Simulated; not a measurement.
The aim was a calculation of C7H7, doublet, geometry from GFN2-xTB with PBE0/STO-3G run with an electronic-structure code.

Here is a job for the program.
Input:
```yaml
crystal:
  periodic: [false, false, false]
  atoms:
    - {symbol: C, position_ang: [2.36069093, -0.21824476, 0.05084697]}
    - {symbol: C, position_ang: [0.98821196, -0.09135973, 0.02128512]}
    - {symbol: C, position_ang: [0.36211980, 1.18191722, -0.09473152]}
    - {symbol: C, position_ang: [-1.00389933, 1.29830754, -0.12331928]}
    - {symbol: C, position_ang: [-1.81299592, 0.16761062, -0.03905016]}
    - {symbol: C, position_ang: [-1.22914590, -1.09186356, 0.07522167]}
    - {symbol: C, position_ang: [0.13502389, -1.22787791, 0.10543951]}
    - {symbol: H, position_ang: [3.00174025, 0.64238924, -0.01294849]}
    - {symbol: H, position_ang: [2.82985766, -1.18151771, 0.13855539]}
    - {symbol: H, position_ang: [0.98887353, 2.05936443, -0.16014177]}
    - {symbol: H, position_ang: [-1.46011120, 2.27413088, -0.21190846]}
    - {symbol: H, position_ang: [-2.88758400, 0.26695578, -0.06219573]}
    - {symbol: H, position_ang: [-1.85980917, -1.96720581, 0.14040063]}
    - {symbol: H, position_ang: [0.58700044, -2.20505324, 0.19408455]}
basis:
  gaussian:
    orbitals: STO-3G
hamiltonian:
  xc: pb0e
magnetization: {spin_polarized: true, initial_magnetization: 1}
```

It wrote (shortened):

```
Error: YAML parse error: error: line 22 column 7: hamiltonian.xc: unknown variant `pb0e`, expected one of `lda`, `lda-pw`, `pw92`, `pbe`, `pbesol`, `rpbe`, `revpbe`, `blyp`, `pbe0`, `revpbe0`, `b3lyp`, `b3lyp5`, `hse06`, `wpbeh`, `hiss`, `lc_wpbe`, `cam_b3lyp`, `hf`, `r2scan`, `r2scanh`, `r2scan0`, `r2scan50`
  --> <input>:22:7
   |
20 |     orbitals: STO-3G
21 | hamiltonian:
22 |   xc: pb0e
   |       ^ hamiltonian.xc: unknown variant `pb0e`, expected one of `lda`, `lda-pw`, `pw92`, `pbe`, `pbesol`, `rpbe`, `revpbe`, `blyp`, `pbe0`, `revpbe0`, `b3lyp`, `b3lyp5`, `hse06`, `wpbeh`, `hiss`, `lc_wpbe`, `cam_b3lyp`, `hf`, `r2scan`, `r2scanh`, `r2scan0`, `r2scan50`
23 | magnetization: {spin_polarized: true, initial_magnetization: 1}
   |
```

Why isn't this the intended calculation, and what should change?

The functional is misspelt as pb0e. The program stops before any SCF cycle: `Error: YAML parse error: error: line 22 column 7: hamiltonian.xc: unknown variant 'pb0e', expected one of 'lda', 'lda-pw', 'pw92', 'pbe', 'pbesol', 'rpbe', 'revpbe', 'blyp', 'pbe0', 'revpbe0', 'b3lyp', 'b3lyp5', 'hse06', 'wpbeh', 'hiss', 'lc_wpbe', 'cam_b3lyp'`. Mend: type pbe0.
Input:
```diff
 hamiltonian:
-  xc: pb0e
+  xc: pbe0
 magnetization: {spin_polarized: true, initial_magnetization: 1}
```
The mended run converges to -267.30577 Eh.
